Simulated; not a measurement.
Gas-phase electronic energies from the program, PBE0-D4/def2-TZVP geometries. CCSD(T)/CBS is the MP2 limit (def2-TZVPP, def2-QZVPP) plus CCSD(T) − MP2 in def2-TZVPP, frozen cores. Functionals use def2-TZVPP. Each species was taken in one conformer, which may not be the lowest.

Reaction (ligand exchange at a B–C bond): `BC(F)CC` + `CC(N)F` → `BNC(C)F` + `CCCF`

`BC(F)CC`:

```xyz
13

B     1.148   -1.416    0.156
C     1.018    0.099   -0.167
F     2.142    0.828    0.231
C    -0.224    0.799    0.383
C    -1.519    0.332   -0.258
H     2.136   -1.854    0.661
H     0.249   -2.147   -0.135
H     0.975    0.171   -1.271
H    -0.266    0.668    1.469
H    -0.084    1.870    0.207
H    -1.496    0.469   -1.342
H    -1.716   -0.724   -0.062
H    -2.364    0.904    0.129
```

`CC(N)F`:

Z-matrix (Å, degrees):
```
C
C 1 1.506
H 1 1.093 2 110.0
H 1 1.090 2 110.1 3 -119.9
H 1 1.090 2 110.3 3 119.5
N 2 1.409 1 112.2 3 57.8
F 2 1.415 1 107.3 3 -65.5
H 2 1.094 1 111.6 3 -179.6
H 6 1.011 2 112.2 1 -179.3
H 6 1.012 2 111.8 1 -56.1
```

`BNC(C)F`:

Z-matrix (Å, degrees):
```
C
N 1 1.423
F 1 1.394 2 109.2
C 1 1.507 2 113.3 3 -120.0
H 1 1.093 2 107.9 3 115.5
B 2 1.390 1 126.0 3 -105.0
H 2 1.010 1 113.6 3 73.2
H 4 1.090 1 110.2 2 177.3
H 4 1.093 1 110.2 2 57.8
H 4 1.091 1 110.1 2 -62.3
H 6 1.196 2 118.6 1 -1.7
H 6 1.195 2 118.9 1 179.2
```

`CCCF`:

Cartesian coordinates in Å:
```
C -0.254 -0.508 -1.156
C -0.214 0.577 -0.094
C 0.339 0.097 1.223
F 1.655 -0.314 1.073
H 0.746 -0.903 -1.345
H -0.648 -0.124 -2.098
H -0.889 -1.342 -0.843
H 0.387 1.425 -0.437
H -1.222 0.964 0.095
H -0.227 -0.761 1.604
H 0.328 0.891 1.976
```

| level | ΔE (kJ/mol) |
| --- | --- |
| r2SCAN-D4 | -149.1 |
| SCS-MP2/def2-TZVPP | -154.0 |

Task: What does CCSD(T)/CBS give? (Best estimate.)

Result: The calculation gave: -150.0 kJ/mol. The listed levels differ from it by 0.9, -4.0 kJ/mol.

Largest T1 diagnostic among the species: 0.012.

CCSD(T)/CBS has its own doubt, a few kJ/mol and more with outer-core shells, so smaller differences from it don't rank the levels.

Wall-clock times of runs on species here (10 to 13 atoms): PBE0-D4/def2-TZVPP single point (4 runs), 1.7 to 3.8 s each; r2SCAN-D4/def2-TZVPP single point (4 runs), 2.6 to 6 s each; PBE0-D4/def2-TZVP relaxation (4 runs), 10 to 44 s each; MP2/def2-QZVPP single point (4 runs), 13 to 39 s each; PBE0-D4/def2-TZVP vibrational analysis (3 runs), 71 s to 2.6 min each; CCSD(T)/def2-TZVPP single point (4 runs), 36 s to 3.4 min each. They ran on 2 to 4 threads of various Arm Neoverse and Intel Xeon processors. The hosts were shared with other jobs. The program was a development build.
